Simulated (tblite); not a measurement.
C₄H₃F₃S (charge -1 and doublet state).
Z-matrix (Å and degrees, GFN2-xTB geometry), rows numbered from 1:
```
F 
C   1  1.3485
F   2  1.3565  1  109.57
C   2  1.3460  1  123.99  3  -178.60
F   4  1.3709  2  116.51  1   172.07
C   4  1.4930  2  127.52  1   -18.33
C   6  1.4928  4  103.97  2   -96.91
S   7  1.6753  6  122.52  4    97.35
H   6  1.0899  4  109.57  2    21.46
H   6  1.0979  4  109.93  2   142.69
H   7  1.0831  6  117.12  4   -67.84
```

Computed with GFN2-xTB (tblite): harmonic, unscaled wavenumbers at the GFN2-xTB geometry, gas phase. Against measured fundamentals such values can be off by several per cent, at times by over 20. One conformer, not necessarily the lowest. Open shells enter through the occupations alone, without spin polarisation, and single modes of such species can be off by tens of per cent.

Harmonic wavenumbers (cm⁻¹): 53.5, 65.6, 130.0, 161.8, 200.7, 233.3, 283.0, 346.6, 385.1, 441.8, 487.8, 512.4, 700.5, 815.4, 939.4, 1029.5, 1099.2, 1133.8, 1156.9, 1188.4, 1240.7, 1290.6, 1430.6, 1693.9, 2865.2, 2990.6, 3000.8.

A = 2397, B = 1055, C = 870.1 MHz; mass 139.991 u (most abundant isotopes); point group C1, symmetry number 1; spin multiplicity 2.

**Question.** Zero-point energy?

**Answer.** ½Σν̃ = 12939 cm⁻¹ = 154.78 kJ/mol.

**Question.** What is S at 350 K and 1 bar for an ideal gas of classical rigid rotors and harmonic oscillators?

**Answer.** Translation 173.82, rotation 124.88, vibration 122.59, spin (R ln 2) 5.76: S = 427.1 J/(mol K).

**Question.** And Cp and H(350 K) − H(0)?

**Answer.** Cp = 144.27 J/(mol K), of which vibrations give 111.01 (their classical limit is 27 R = 224.5); H(350 K) − H(0) = 33.47 kJ/mol without the zero-point energy, 21.83 from vibrations.

**Question.** What must be added to the electronic energy to get the Gibbs energy at 350 K and 1 bar?

**Answer.** ZPE + [H(350 K) − H(0)] − T·S = 154.78 + 33.47 − 149.47 = 38.78 kJ/mol.

**Question.** Which modes carry the vibrational entropy at 350 K?

**Answer.** 53.5 cm⁻¹: 20.92; 65.6 cm⁻¹: 19.24; 130.0 cm⁻¹: 13.62; 161.8 cm⁻¹: 11.86; 200.7 cm⁻¹: 10.15; 233.3 cm⁻¹: 8.97 J/(mol K); the other 21 give 37.83 together.

Hindered rotation and anharmonicity are outside this model. Other conformers, if any are populated, would add a mixing term that is left out. The structure is chiral; the term R ln 2 for an equal mix with its mirror image is left out.

The GFN2-xTB harmonic vibrations run behind this (11 atoms in its input) took 0.23 s on one thread of Arm Neoverse V2. The host was shared with other jobs.
